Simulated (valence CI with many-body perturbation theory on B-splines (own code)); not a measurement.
# Cn XLVIII: calculated level list

Level of theory: valence CI with perturbative core correlation (CI+MBPT): five valence electrons over a frozen Dirac-Fock core [Kr] 4d10 4f14, radial functions for each j: 9 s, 9 p, 8 d, 6 f, 3 g, 1 h, with the one-electron correlation potential Σ1 (screened to all orders), the two-electron term Σ2, the three-electron term Σ3, Breit, model QED; selected single and double excitations, second order for the rest (own B-spline code, finite nucleus).

No measured spectrum was set against this ion. As an estimate, large intervals hold to a few tenths of a per cent, small ones and those within an open d or f shell to about a per cent. The list stops below the first excitations out of the core. The start configuration was taken from a lighter ion of the sequence.

Levels 1 to 6 of 6, with energies above the lowest level, (5s^2 5p1/2^2 5p3/2) J=3/2. "Leading %" is the weight of the configuration and term that name the level; weights of strongly mixed levels are sums over their largest components and can fall short. In the jj column 3d3/2^4 stands for four electrons in 3d with j = 3/2.

```
No.  Configuration  Term    J  E (cm⁻¹)  Leading %                  Leading jj  Second component      g
  1         5s²5p³   ²P°  3/2         0         49  5s^2 5p1/2^2 5p3/2 (100 %)   27 % 5s²5p³ ²D°  1.338
  2       5s²5p²5d    ²D  3/2   1369800         43  5s^2 5p1/2^2 5d3/2 (100 %)  32 % 5s²5p²5d ⁴F  0.789
  3       5s²5p²5d    ²D  5/2   1781300         36   5s^2 5p1/2^2 5d5/2 (99 %)  19 % 5s²5p²5d ⁴D  1.199
  4         5s²5p³   ⁴S°  3/2   2120600         55  5s^2 5p1/2 5p3/2^2 (100 %)   44 % 5s²5p³ ²D°  1.463
  5         5s²5p³   ²D°  5/2   2155500        100  5s^2 5p1/2 5p3/2^2 (100 %)                    1.195
  6         5s²5p³   ²P°  1/2   2205300        100  5s^2 5p1/2 5p3/2^2 (100 %)                    0.658
```

The ionisation energy to 5s²5p² ³P0 of the next ion comes out as 1982.1 eV. All 6 levels together are meant to be complete up to 3021800 cm⁻¹.

Time and hardware: the run behind this took 2.4 min of wall time on one thread of Arm Neoverse N1. The host was shared with other jobs.
